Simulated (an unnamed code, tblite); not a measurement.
Removing an electron: SnMeEt3 (C₇H₁₈Sn). The state is a singlet with charge 0. Geometry: r2SCAN-D4/def2-SVP. The unnamed code, gas phase; energy differences of separate SCF runs; the oxidised species was run as a doublet alone.

Cartesian coordinates in Å:
```
Sn -0.010 -0.009 -0.019
C -1.003 -1.472 -1.275
H -0.902 -1.201 -2.337
H -2.075 -1.525 -1.031
H -0.563 -2.470 -1.128
C 2.116 -0.011 -0.494
C 2.404 0.317 -1.957
H 2.516 -1.005 -0.228
H 2.611 0.712 0.178
H 3.486 0.303 -2.180
H 1.927 -0.406 -2.641
H 2.032 1.317 -2.235
C -0.318 -0.555 2.067
C 0.254 -1.926 2.421
H -1.404 -0.520 2.262
H 0.134 0.235 2.692
H 0.077 -2.189 3.479
H -0.197 -2.728 1.811
H 1.344 -1.971 2.256
C -0.866 1.955 -0.414
C -2.346 2.050 -0.046
H -0.713 2.175 -1.485
H -0.272 2.699 0.144
H -2.764 3.048 -0.265
H -2.955 1.318 -0.603
H -2.514 1.859 1.027
```

In the def2 sets Sn takes a core potential; there is no spin–orbit coupling. The xTB rows come from tblite.

(1) Estimate orbital energies and vertical ionisation energies at: GFN1-xTB; GFN2-xTB; PBE0-D4/def2-TZVP; ωB97M-V/def2-TZVP.

## Answers

(1) 
```json
{"level": "GFN1-xTB", "−HOMO (eV)": "11.45", "vertical IE (eV)": "13.73", "−LUMO (eV)": "6.10", "HOMO–LUMO gap (eV)": "5.35"}
{"level": "GFN2-xTB", "−HOMO (eV)": "10.55", "vertical IE (eV)": "12.71", "−LUMO (eV)": "5.42", "HOMO–LUMO gap (eV)": "5.12"}
{"level": "PBE0-D4/def2-TZVP", "−HOMO (eV)": "7.03", "vertical IE (eV)": "8.67", "−LUMO (eV)": "-0.58", "HOMO–LUMO gap (eV)": "7.61"}
{"level": "ωB97M-V/def2-TZVP", "−HOMO (eV)": "9.20", "vertical IE (eV)": "8.93", "−LUMO (eV)": "-2.02", "HOMO–LUMO gap (eV)": "11.21"}
```

Run but left out: PBE-D4/def2-TZVP (charge +1 doublet: an occupied level 0.13 eV above an empty one).  Raw xTB energy differences between charge states are shifted by several eV; the methods need an empirical correction for them.

Wall-clock times with 26 atoms in the input: PBE0-D4/def2-TZVP single point in the unnamed code (2 runs), 14 to 91 s each on 6 threads; wB97M-V/def2-TZVP single point in the unnamed code (2 runs), 28 s to 5.2 min each on 6 threads. They ran on AMD EPYC 7R43. Each time covers all that its run computed. The hosts were shared with other jobs. The unnamed code was a development build.
